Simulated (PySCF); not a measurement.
Job file and geometry (Å, from GFN2-xTB) of an NMR shielding run on SMILES [H][As@OH2+]([H])(CC#C)[AlH2-][O]CC, C5H12AlAsO, PySCF, GIAO PBE0/pcSseg-1 NMR shielding, non-relativistic, gas phase; density fitting, a coarse starting grid and PySCF grid level 2 are the driver's defaults:

```
$ OMP_NUM_THREADS=1 python probes_run.py task.json out

{"job": {"kind": "nmr", "xc": "PBE0", "basis": "pcSseg-1"}, "charge": 0, "multiplicity": 1}
C     -4.377926    -0.789418    -1.354996
C     -3.612127    -0.092511    -0.751964
C     -2.658784     0.728442    -0.050757
As    -0.827710     0.557187    -0.772927
Al     0.268126     0.091579     1.565842
O      1.830442    -0.203420     1.143424
C      3.110263    -0.385987     0.617047
C      3.141637     0.000145    -0.857308
H     -5.069486    -1.391348    -1.865004
H     -2.604566     0.436072     1.006188
H     -2.958098     1.782437    -0.097641
H     -1.185722     0.826253    -2.218459
H     -0.894647    -0.912931    -1.026151
H     -0.635789    -1.156237     1.779015
H     -0.166327     1.439780     2.200355
H      3.396535    -1.438180     0.734569
H      3.819929     0.232200     1.180476
H      2.866731     1.048740    -0.965530
H      4.133836    -0.157969    -1.271479
H      2.418535    -0.604154    -1.407430
```

Q: Write the output of this run.

A: 
```
coarse grid: 74432 points
cycle   1  E = -2750.0651206161  dE = -6.193e-02  |g| = 1.090e+00  |ddm| = 4.143e+00
cycle   2  E = -2749.7042447671  dE =  3.609e-01  |g| = 1.644e+00  |ddm| = 2.476e+00
cycle   3  E = -2750.2031974819  dE = -4.990e-01  |g| = 3.415e-01  |ddm| = 2.011e+00
cycle   4  E = -2750.2234971017  dE = -2.030e-02  |g| = 8.431e-02  |ddm| = 3.133e-01
cycle   5  E = -2750.2243852030  dE = -8.881e-04  |g| = 3.747e-02  |ddm| = 9.455e-02
cycle   6  E = -2750.2246473975  dE = -2.622e-04  |g| = 1.800e-02  |ddm| = 3.718e-02
cycle   7  E = -2750.2247258891  dE = -7.849e-05  |g| = 3.328e-03  |ddm| = 1.513e-02
cycle   8  E = -2750.2247287146  dE = -2.826e-06  |g| = 7.797e-04  |ddm| = 4.097e-03
final grid: 156680 points
cycle   9  E = -2750.2248152795  dE = -4.729e-08  |g| = 9.031e-04  |ddm| = 3.449e-03
cycle  10  E = -2750.2248151696  dE =  1.099e-07  |g| = 1.140e-03  |ddm| = 1.446e-03
cycle  11  E = -2750.2248154518  dE = -2.822e-07  |g| = 2.398e-04  |ddm| = 8.607e-04
cycle  12  E = -2750.2248154659  dE = -1.403e-08  |g| = 2.656e-05  |ddm| = 1.725e-04
cycle  13  E = -2750.2248154660  dE = -1.814e-10  |g| = 7.403e-06  |ddm| = 3.103e-05
converged SCF energy = -2750.2248154660

GIAO shielding tensors (ppm)
atom      isotropic    diamagn.    paramagn.     s11        s22        s33       span
  0 C      107.818     256.423    -148.605     36.182     47.967    239.304    203.121
  1 C       99.253     259.491    -160.238    -10.376      9.052    299.083    309.459
  2 C      180.425     250.488     -70.063    171.778    175.860    193.636     21.858
  3 As    1611.745    2882.626   -1270.881   1361.451   1520.617   1953.167    591.715
  4 Al     444.549     797.351    -352.802    400.413    438.118    495.117     94.704
  5 O      271.996     403.556    -131.560    215.712    251.571    348.705    132.993
  6 C      121.976     237.798    -115.822     91.485    108.295    166.148     74.662
  7 C      164.325     249.946     -85.621    148.678    161.944    182.353     33.676
  8 H       29.889      33.632      -3.743     24.839     24.881     39.947     15.107
  9 H       28.911      29.791      -0.880     22.602     28.549     35.582     12.980
 10 H       29.492      27.451       2.041     23.496     27.938     37.043     13.547
 11 H       27.042      31.031      -3.989     20.479     23.404     37.242     16.762
 12 H       27.695      33.676      -5.981     21.787     23.606     37.692     15.904
 13 H       27.163      31.707      -4.543     23.274     26.824     31.392      8.118
 14 H       27.267      30.701      -3.434     23.420     26.036     32.346      8.926
 15 H       27.220      27.660      -0.440     22.050     26.637     32.974     10.924
 16 H       27.272      26.421       0.852     21.986     26.655     33.176     11.190
 17 H       30.285      31.648      -1.362     27.143     29.715     33.998      6.855
 18 H       30.629      27.506       3.123     26.709     27.528     37.651     10.942
 19 H       30.441      33.067      -2.627     26.862     30.389     34.071      7.210
```

Relativistic effects, spin–orbit coupling among them, are left out; they matter for As and for the light atoms bonded to it.

Size and cost of the density-fitted run: 227 basis functions, 58 s wall time on 1 thread of an Arm Neoverse V1, shared host; peak memory 1.1 GiB.
